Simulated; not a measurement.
All-electron atom: Po II in [Kr] 4d10 4f14 5s2 5p5 5d10 6s2 6p4 (not the ground configuration).

All-electron calculation, scalar-relativistic Kohn-Sham, LDA (Slater exchange, Perdew-Wang correlation), spin-polarised, spherical densities, finite nucleus; open shells are filled with parallel spins first (spin-orbit coupling, left out, can overturn this in heavy ions); Fermi nuclear charge, rms radius 5.5628 fm. Program: a radial shooting solver on a logarithmic mesh with Libxc functionals.

Energy parts (hartree):
part                       energy
total                 -22169.6045
kinetic                25209.4714
electron-nucleus      -55424.4754
Hartree                 8435.7155
exchange-correlation    -390.3160

Orbitals (lengths in bohr, moments of r in powers of bohr):
\begin{tabular}{lrrr}
orbital & occ. & eigenvalue (hartree) & <r> \\ \hline
1s up & 1 & -3423.489 & 0.01555 \\
1s down & 1 & -3423.481 & 0.01555 \\
2s up & 1 & -618.5484 & 0.06543 \\
2s down & 1 & -618.5433 & 0.06543 \\
2p up & 3 & -528.1897 & 0.05969 \\
2p down & 3 & -528.1827 & 0.05969 \\
3s up & 1 & -150.6201 & 0.1689 \\
3s down & 1 & -150.6142 & 0.1689 \\
3p up & 3 & -124.8825 & 0.1712 \\
3p down & 3 & -124.8761 & 0.1712 \\
3d up & 5 & -99.32166 & 0.1552 \\
3d down & 5 & -99.31554 & 0.1552 \\
4s up & 1 & -35.50638 & 0.3704 \\
4s down & 1 & -35.49669 & 0.3703 \\
4p up & 3 & -27.06770 & 0.3956 \\
4p down & 3 & -27.05722 & 0.3956 \\
4d up & 5 & -17.52335 & 0.4144 \\
4d down & 5 & -17.51148 & 0.4143 \\
4f up & 7 & -7.03737 & 0.4286 \\
4f down & 7 & -7.02359 & 0.4282 \\
5s up & 1 & -6.94219 & 0.8050 \\
5s down & 1 & -6.90249 & 0.8050 \\
5p up & 3 & -4.50358 & 0.9123 \\
5p down & 2 & -4.46421 & 0.9126 \\
5d up & 5 & -1.76824 & 1.144 \\
5d down & 5 & -1.73113 & 1.143 \\
6s up & 1 & -1.03340 & 1.948 \\
6s down & 1 & -0.99158 & 1.946 \\
6p up & 3 & -0.55372 & 2.485 \\
6p down & 1 & -0.51138 & 2.513 \\
\end{tabular}

The highest occupied level is 6p down at -13.915 eV. The density falls to 0.001 e/bohr^3 at r = 4.34 bohr. Spin moment in Bohr magnetons: 3. The spin density at the nucleus is -10.125 e/bohr^3 (1s -4.127, 2s 0.968, 3s 0.938, 4s -0.148, 5s -2.385, 6s -5.370). The electron density at the nucleus is 3.473e+06 e/bohr^3 (large components only). Summed over all electrons, <r^2> = 64.76 bohr^2, which gives a Langevin (diamagnetic) susceptibility term of -51.3 x 10^-6 cm^3/mol.

Time and hardware: the calculation behind this took 0.36 s of wall time on one thread (processor not recorded).
